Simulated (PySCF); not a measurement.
NMR data simulated for an unnamed compound:

$^{1}$H NMR (400 MHz, computed): δ 6.70 (m, 1H), 5.29 (m, 1H), 5.28 (m, 1H), 4.91 (m, 1H), 4.71 (m, 1H).

$^{13}$C{$^{1}$H} NMR (computed): δ 158.2 (C), 152.3 (CH), 129.0 (C), 104.1 (CH2), 94.5 (CH2).

- structure optimised with GFN2-xTB
- NMR shieldings at PBE0/pcSseg-1/GIAO
- program: PySCF 2.14.0 with density-fitted response routines
- gas phase, relativity neglected, a single conformation, averaged over atoms made equivalent by symmetry, fast rotation or ring inversion

Shifts are taken against calculated references (same method and geometry level): $^{1}$H (31.72 ppm) and $^{13}$C (186.93 ppm) against TMS.

Which of these does the molecule contain: an aldehyde, a nitrile, a vinyl group CH=CH2, an NH or NH2 group, a CF3 group, a non-aromatic C=C double bond?

## Answers


- An aldehyde: no.
- A nitrile: no.
- A vinyl group CH=CH2: yes (δC 104.1, 152.3; δH 4.91 (m), 5.29 (m), 6.70 (m)).
- An NH or NH2 group: no.
- A CF3 group: yes (δC 129.0).
- A non-aromatic C=C double bond: yes.

The data belong to `C=COC(=C)C(F)(F)F`, C5H5F3O; they needn't prove each group on their own.

Carbon signals by region: 4 in the sp2 and nitrile region (100–160 ppm), 1 at 50–100 ppm.

Splittings by $^{19}$F in the carbon and heteronuclear signals aren't shown, as no couplings were computed. Shifts are as computed. Against solution values, carbons near 30 ppm lie about +3 ppm off and those near 130 ppm about +5 ppm. Of 1211 compounds with measured shifts, 218 miss one by over three times the rms of a fit or turn the order of signals round; such compounds aren't used in these exercises. Multiplicities follow the n + 1 count of equivalent neighbours, as no J values were calculated; m marks all less simple cases, F and P coupling included.

The PBE0/pcSseg-1 NMR shielding run behind this (14 atoms in its input) needed 24 s of wall time on one thread of Arm Neoverse V2, with a peak memory of 0.84 GiB. The host was shared with other jobs.
